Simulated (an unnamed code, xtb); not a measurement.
One start relaxed at several levels (xtb for GFN2-xTB, else the unnamed code in def2-TZVP with def2 ECPs; the unnamed code runs unrestricted): HfCl3(OSiH3) (intended: bonds 3 Cl–Hf, 1 Hf–O, 3 H–Si, 1 O–Si; the distance rule also counts 1 Hf–Si, which is only a contact across the bent Hf–O–Si bridge), bond Si6-H7 stretched by 0.9 A.

```xyz
9

Hf    -0.2692     1.2577     0.7702
Cl    -1.1100     3.3202     0.4486
Cl     1.1599     1.4432     2.4930
Cl    -1.9480    -0.0498     1.4868
O      0.4508     0.3892    -0.7001
Si     0.3538    -1.1595    -1.1852
H      1.3269    -2.5061     0.5119
H      1.1045    -1.2163    -2.4367
H     -1.0689    -1.4788    -1.3883
```
Charge 0, spin multiplicity 3.

Bonds are judged by distance (1.2 times the sum of covalent radii, 1.32 for bridging hydrogen, 1.5 where pieces are held stiffly; atoms across a flat four-ring of two O, N, S or halogen bridges, and doubly bridged s-block atoms, are not joined).

The multiplicity alone is fixed; the levels may sit in different spatial states.

```
level                                   first stationary point  lowering from it (kcal/mol)                                                                 final structure  point group  O–Si bonds (Å)  Cl–Hf bonds (Å)  Hf–O bonds (Å)  lowest mode (cm⁻¹)  rough cost (core-s, shared machine)
------------  ------------------------------------------------  ---------------------------  ------------------------------------------------------------------------------  -----------  --------------  ---------------  --------------  ------------------  -----------------------------------
GFN2-xTB                                               minimum                          0.0                                                                      same bonds           Cs           1.588   2.268 to 2.299           1.908                  33                                    -
PBE                                                    minimum                          0.0  lost Hf–Si, Si–H; formed Hf–H (bonds: 3 Cl–Hf, 1 Hf–O, 1 H–Hf, 2 H–Si, 1 O–Si)           C1           1.666   2.359 to 2.398           1.922                  21                                 2000
B3LYP (VWN5)  no bound minimum reached, the pieces drift apart                          0.0                         separated Cl3H2HfOSi + H (closest contact Cl···H 5.5 Å)           C1           1.658            2.353           1.919                   -                                 3000
```

Spin–orbit coupling is left out, which matters for heavy atoms. The multiplicity was held at 3; other spin states were not compared, and one may lie lower.
GFN2-xTB: Another start of this set ends 0.39 kcal/mol lower at this level (same bonds; that end against this one: Cl–Hf 2.23/2.45 against 2.27/2.30 Å; H–Si 1.46/1.47/1.59 against 1.48 Å; sorted bond angles differing by up to 27°; Cl–Hf–O–Si torsions 29/112/114° against 82/180°, perhaps another electronic state; C1).
GFN2-xTB: This xTB method has no spin polarisation; the multiplicity only sets the occupations.
PBE: At the end point <S²> = 2.01.
B3LYP (VWN5): At the end point <S²> = 2.00.
B3LYP (VWN5): Which piece holds the spin is not read from the run.
B3LYP (VWN5): Distances between the pieces and their soft modes are only loosely converged.
